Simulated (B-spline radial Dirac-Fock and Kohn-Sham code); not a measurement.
# The S-like isoelectronic sequence (16 electrons), Z = 102 to 110

Level of theory: relaxed Dirac-Fock hole states (ΔSCF) with Breit and QED corrections and a finite nucleus; a radial atomic solver. Binding energies in eV, tabulated ground configurations ([Ne] 3s2 3p4 throughout). No correlation.

| ion | 1s | 2s | 2p1/2 | 3s | outermost level | NIST ionisation energy |
| --- | --- | --- | --- | --- | --- | --- |
| No⁸⁶⁺ | 157877.4 | 37545.9 | 36662.4 | 14896.4 | 13388.3 (3p) | 12800 ± 240 |
| Lr⁸⁷⁺ | 161802.7 | 38568.5 | 37672.6 | 15292.3 | 13715.6 (3p) | 13090 ± 250 |
| Rf⁸⁸⁺ | 165815.3 | 39616.7 | 38707.8 | 15697.0 | 14048.2 (3p) | 13400 ± 300 |
| Db⁸⁹⁺ | 169912.7 | 40690.4 | 39769.1 | 16110.3 | 14386.2 (3p) | 13700 ± 300 |
| Sg⁹⁰⁺ | 174097.6 | 41790.5 | 40857.5 | 16532.6 | 14729.8 (3p) | 14000 ± 300 |
| Bh⁹¹⁺ | 178372.7 | 42917.9 | 41974.1 | 16964.2 | 15079.1 (3p) | 14300 ± 300 |
| Hs⁹²⁺ | 182744.1 | 44074.4 | 43120.2 | 17405.5 | 15434.1 (3p) | 14600 ± 400 |
| Mt⁹³⁺ | ? | ? | ? | ? | ? | ? |
| Ds⁹⁴⁺ | 191755.7 | 46471.7 | 45505.0 | 18316.6 | 16162.0 (3p) | 15300 ± 400 |

Q: Fill in the row of Mt⁹³⁺.

A: 1s 187198.9, 2s 45257.6, 2p1/2 44296.6, 3s 17855.9, outermost 15795.0 (3p), NIST 14900 ± 400 eV.

NIST's values are for the lowest levels; a dash marks a value that is missing or belongs to another shell. Their kind here: theoretical. Where a p, d or f shell is open in either ion the computed value averages over both j values and all terms, while the table refers to the lowest levels; that difference holds spin-orbit splitting (largest in heavy or highly charged ions), term energies where several electrons share open shells, and correlation, and it can reach 10 % or more.
